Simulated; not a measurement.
The numbers below are computed, except where a source is named.
The lawrencium ion Lr+, configuration [Rn] 5f14 7s1.5 7p0.5 (fractional occupations, a model configuration).

Level of theory: Dirac Kohn-Sham, exchange-only LDA, spin-unpolarised, spherical densities, finite nucleus; open shells are shared between the two j in proportion to 2j + 1; Fermi nuclear charge, rms radius 5.95 fm (estimated from 0.836 A^(1/3) + 0.57 fm) (a radial shooting solver on a logarithmic mesh with Libxc functionals).

Energy parts (eV):
total: -1025784.98
kinetic: 1349737.19
electron-nucleus: -2735434.36
Hartree: 375275.24
exchange: -15363.06

Orbitals (lengths in bohr, moments of r in powers of bohr; r(max) is where P^2 peaks):
orbital      occ.  eigenvalue (eV)    r(max)       <r^4>   <1/r>
1s1/2           2        -153148.3  0.006502   1.050e-07   152.4
2s1/2           2        -29925.22   0.04048  0.00001334   39.68
2p1/2           2        -29036.46   0.02772   7.280e-06   39.85
2p3/2           4        -22213.74   0.03821  0.00001721   26.01
3s1/2           2        -7819.164    0.1152   0.0004748   14.20
3p1/2           2        -7397.401    0.1056   0.0003914   14.16
3p3/2           4        -5779.919    0.1262   0.0007294   10.47
3d3/2           4        -5114.224   0.09606   0.0004477   10.38
3d5/2           6        -4810.805    0.1013   0.0005296   9.734
4s1/2           2        -2120.833    0.2552    0.009149   6.089
4p1/2           2        -1921.360    0.2499    0.009006   5.993
4p3/2           4        -1476.274    0.2884     0.01557   4.728
4d3/2           4        -1161.456    0.2747     0.01531   4.560
4d5/2           6        -1083.891    0.2852     0.01762   4.331
4f5/2           6        -668.6466    0.2362     0.01577   4.102
4f7/2           8        -646.7182    0.2407     0.01685   4.017
5s1/2           2        -501.9271    0.5154      0.1441   2.786
5p1/2           2        -417.4544    0.5239      0.1636   2.677
5p3/2           4        -298.4659    0.5998      0.2884   2.185
5d3/2           4        -174.9110    0.6307      0.4305   1.967
5d5/2           6        -157.5103    0.6541      0.5073   1.872
5f5/2           6         -20.5061    0.7567       2.871   1.366
5f7/2           8         -17.8505    0.7734       3.467   1.321
6s1/2           2         -77.8521     1.074       3.463   1.155
6p1/2           2         -52.0485     1.156       5.465   1.030
6p3/2           4         -33.5438     1.380       12.38  0.8146
7s1/2         1.5         -11.2643     2.763       194.0  0.3958
7p1/2    0.166667          -6.9715     3.380       480.4  0.3156
7p3/2    0.333333          -5.4208     4.110       966.1  0.2617

The highest occupied level is 7p3/2 at -5.421 eV. The density falls to 0.001 e/bohr^3 at r = 4.73 bohr. The electron density at the nucleus is 1.567e+07 e/bohr^3. Summed over all electrons, <r^2> = 75.93 bohr^2, which gives a Langevin (diamagnetic) susceptibility term of -60.1 x 10^-6 cm^3/mol.

The run behind this took 0.25 s of wall time on one thread (processor not recorded).
